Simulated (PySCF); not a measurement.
Isomers of C7H18AlP, one conformer each; single-point electronic energies without zero-point terms and without any empirical dispersion term.

Computed with PySCF at PBE0/pcSseg-1, non-relativistic, each on one gas-phase PBE0-D3(BJ)/def2-SVP geometry that isn't relaxed in the solvent. The solvent is an IEF-PCM continuum (van der Waals radii × 1.2). The model holds no explicit solvent molecules, cavitation or dispersion.

```
                            isomer  relative energy, gas (kJ/mol)  dipole (D)
 `CC[C@@H]1CC[P@@+](C)([AlH3-])C1`                            0.0        6.37
`C1[C@H](C[P@@+]1([AlH3-])C(C)C)C`                           71.8        5.98
```

Problem. How do the relative energies look in methanol (ε = 32.61)?

Solution. 
| isomer | relative energy, solvent (kJ/mol) | E(solvent) − E(gas) (kJ/mol) | dipole in solvent (D) |
| --- | --- | --- | --- |
| `CC[C@@H]1CC[P@@+](C)([AlH3-])C1` | 0.0 | -38.5 | 8.05 |
| `C1[C@H](C[P@@+]1([AlH3-])C(C)C)C` | 75.3 | -35.0 | 7.91 |

The order is unchanged. Conformers: `[CH3:1][CH2:2][C@@H:3]1[CH2:4][CH2:5][P@@+:6]([CH3:7])([AlH3-:8])[CH2:9]1` with C1–C2–C3–C4 -177°, C2–C3–C4–C5 -175°, C3–C4–C5–P6 38°, C4–C5–P6–C7 92°, C5–P6–C9–C3 -12°; `[CH3:1][CH:2]([CH3:3])[P@+:4]1([AlH3-:5])[CH2:6][C@H:7]([CH3:8])[CH2:9]1` with C1–C2–P4–Al5 -63°, C2–P4–C6–C7 -125°, P4–C6–C7–C8 147°, C6–C7–C9–P4 -22°, C2–P4–C9–C7 125°. `CC[C@@H]1CC[P@@+](C)([AlH3-])C1` gains most from the continuum, and it has the largest gas-phase dipole. The gains span 3.5 kJ/mol, the gas-phase energies 71.8 kJ/mol.

Run times: 4 timed runs behind this (PBE0/pcSseg-1 NMR shielding; inputs of 27 atoms) needed 67 to 85 s of wall time each, on one thread of Arm Neoverse V1 or Intel Xeon Platinum 8488C. The hosts were shared with other jobs, which can slow a run.
